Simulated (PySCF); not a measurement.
## A small calculation by hand: oscillator strength and radiative lifetime

Ga2(mu-NMe2)2(H)4 (C4H16Ga2N2), SMILES C[N](C)[GaH2].C[N](C)[GaH2] (of the two monomers; the molecule is their bridged dimer), neutral, multiplicity 1.

The structure is a stationary point at r2SCAN-D4/def2-SVP. The isomer is the one that the SMILES or the coordinates give; other isomers of the formula were not compared.

PySCF with TDA-PBE/def2-SVP puts the first singlet state with f over 0.02 at 6.26 eV (vertical), with the transition dipole (0.445, 0.000, 0.000) in atomic units.

**Question.** Find the oscillator strength, the wavelength and the radiative lifetime that this transition would have in vacuum if emission retraced absorption.

**Answer.** 
|μ|² = 0.1980 au, so |μ| = 1.13 D. ΔE = 6.26/27.211 = 0.2301 hartree. f = (2/3) ΔE |μ|² = 0.030 (the program prints 0.030).
λ = 1239.84/6.26 = 198 nm; ν = 50490 cm⁻¹.
Einstein's coefficient A = 0.6670 ν² f s⁻¹ (ν in cm⁻¹) = 5.2e7 s⁻¹, so τ = 1/A = 19 ns. This state is S5; the lower singlets have f = 0.000, 0.010, 0.000, 0.000. The figure is the radiative limit of this one transition; relaxation, internal conversion, crossing to triplets and a medium change what is measured.
